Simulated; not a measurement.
Program: an electronic-structure code. Geometries: PBE0-D4/def2-TZVP. ΔE: electronic, gas phase. CCSD(T)/CBS is the MP2 limit (def2-TZVPP, def2-QZVPP) plus CCSD(T) − MP2 in def2-TZVPP, frozen cores. This one scheme is used for every species. Functionals use def2-TZVPP. def2 core potentials past Kr. For Sb outer-core shells are correlated without core-valence functions, which leaves a few kJ/mol of doubt a bond. Each species was taken in one conformer, which may not be the lowest.

`[NH2][SbH][SiH3]` + CH₃OH → `C[O][SbH][SiH3]` + NH₃  (ligand exchange at the Sb–N bond)

`[NH2][SbH][SiH3]`:

Z-matrix (Å, degrees):
```
Si
Sb 1 2.588
H 1 1.489 2 109.7
H 1 1.490 2 110.4 3 -119.0
H 1 1.489 2 111.2 3 120.0
N 2 2.046 1 98.2 3 81.2
H 2 1.711 1 90.0 3 175.0
H 6 1.012 2 113.7 1 24.7
H 6 1.012 2 110.7 1 -97.0
```

CH₃OH:

```xyz
6

C    -0.195   -0.255   -0.154
O     0.058    0.894    0.622
H    -1.271   -0.428   -0.128
H     0.303   -1.148    0.246
H     0.104   -0.127   -1.201
H     1.002    1.064    0.615
```

`C[O][SbH][SiH3]`:

```xyz
11

C     0.855    0.415    2.072
O     0.699    0.378    0.676
Sb    0.029   -1.312   -0.110
Si   -0.588   -0.084   -2.293
H    -0.111    0.392    2.596
H     1.469   -0.414    2.453
H     1.358    1.351    2.329
H    -1.594   -1.134    0.447
H    -1.310    1.179   -1.999
H     0.648    0.210   -3.062
H    -1.454   -0.980   -3.109
```

NH₃:

```xyz
4

N     0.021   -0.158   -0.233
H     0.930    0.119    0.115
H    -0.505    0.691   -0.400
H    -0.446   -0.653    0.518
```

| level | ΔE (kcal/mol) |
| --- | --- |
| BLYP | -5.4 |
| CCSD/def2-SVP | -4.3 |
| SCS-MP2/def2-QZVPP | -5.2 |
| CCSD/CBS(def2) | -4.9 |

(1) What does CCSD(T)/CBS give? (Estimate.)

(2) What do rigid-rotor, harmonic-oscillator terms from PBE0-D4/def2-TZVP frequencies (298.15 K, 1 bar) make of the CCSD(T)/CBS value? (Estimate.)

Largest T1 diagnostic among the species: 0.014.

Answers

(1) Computed: -5.1 kcal/mol. The listed levels differ from it by -0.3, 0.8, -0.1, 0.2 kcal/mol.

(2) The program gave: ΔZPE = -0.8 kcal/mol, ΔH = -5.3 kcal/mol, ΔS = -6 J/(mol·K), ΔG = -4.9 kcal/mol. Modes under 50 cm⁻¹ make the entropy rough.

From PBE to PBE0 (25 % exact exchange), in def2-TZVPP and without D4, ΔE moves by +0.7 kcal/mol. Leaving LDA and LC-ωPBE aside and taking each functional with its dispersion term where it has one, the values, not all of them listed here, spread over 2.6 kcal/mol, from B97M-V to PBE-QIDH. The D4 term adds −0.7 kcal/mol with B3LYP and −0.4 kcal/mol with PBE0; it sums over pairs of atoms, weighted by their polarisabilities, and B3LYP, whose exchange is more repulsive, gets the larger term.

B3LYP here is the variant with VWN-RPA as its local correlation; programs differ in this.

CCSD(T)/CBS has its own doubt, a few kJ/mol and more with outer-core shells, so smaller differences from it don't rank the levels.

Wall times of runs on species here (4 to 11 atoms): PBE0-D4/def2-TZVPP single point (4 runs), 0.46 to 6 s each on 2 to 4 threads; CCSD(T)/def2-SVP single point (4 runs), 0.51 to 8 s each on 2 to 4 threads; B97M-V/def2-TZVPP single point (4 runs), 1.2 to 15 s each on 2 to 4 threads; PBE0-D4/def2-TZVP relaxation (4 runs), 2.4 to 68 s each on 2 to 4 threads; CCSD(T)/def2-QZVPP single point (2 runs), 10 to 87 s each on 2 threads; PBE0-D4/def2-TZVP vibrational analysis (4 runs), 7.5 s to 4.4 min each on 2 to 4 threads. They ran on various AMD EPYC, Arm Neoverse and Intel Xeon processors (where recorded). Some hosts were shared with other jobs. The program was a development build.
